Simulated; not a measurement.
All-electron atom: the iron ion Fe+ in [Ar] 3d6 4s1 (the NIST ground configuration). Calculated with a radial shooting solver on a logarithmic mesh with Libxc functionals: scalar-relativistic Kohn-Sham, PBE, spin-polarised, spherical densities, finite nucleus; open shells are filled with parallel spins first; Fermi nuclear charge, rms radius 3.7377 fm.

Local quantities along the radius. ELF = 1/(1 + alpha^2) is the electron localisation function; alpha = (tau - tau_W)/tau_unif compares the Pauli kinetic energy density with that of the uniform gas (summed over spins); r v_xc is r times the local exchange-correlation potential of spin up (hartree bohr). tau is taken from the large components.

r (bohr)	ELF	alpha	r v_xc
0.002213	1.000	0.01607	-0.08770
0.002929	1.000	0.01644	-0.1018
0.003844	1.000	0.01718	-0.1200
0.005046	1.000	0.01844	-0.1432
0.006676	1.000	0.02050	-0.1733
0.008763	0.999	0.02365	-0.2094
0.0115	0.999	0.02869	-0.2526
0.01522	0.999	0.03742	-0.3041
0.01998	0.997	0.05270	-0.3592
0.02643	0.993	0.08375	-0.4171
0.03469	0.978	0.1500	-0.4681
0.04554	0.913	0.3096	-0.5059
0.06025	0.659	0.7187	-0.5264
0.07909	0.337	1.404	-0.5329
0.1046	0.306	1.507	-0.5701
0.1374	0.565	0.8768	-0.7098
0.1803	0.790	0.5151	-0.8369
0.2385	0.809	0.4852	-0.8787
0.3131	0.504	0.9914	-0.8196
0.411	0.172	2.192	-0.7365
0.5438	0.456	1.092	-0.9550
0.7138	0.767	0.5505	-1.117
0.9444	0.757	0.5670	-1.127
1.24	0.542	0.9184	-1.006
1.627	0.270	1.643	-0.8550
2.153	0.225	1.855	-0.7598
2.826	0.347	1.372	-0.6654
3.709	0.438	1.132	-0.5121
4.908	0.356	1.346	-0.4365
6.442	0.120	2.703	-0.2774
8.523	0.007	11.75	-0.1010

On this mesh the ELF has minima near r = 0.091, 0.41, 1.9 bohr, which separate the shells, and maxima near 0.21 (0.83), 0.82 (0.79), 3.7 (0.44).

Cost: the calculation behind this needed 0.2 s on one thread (processor not recorded).
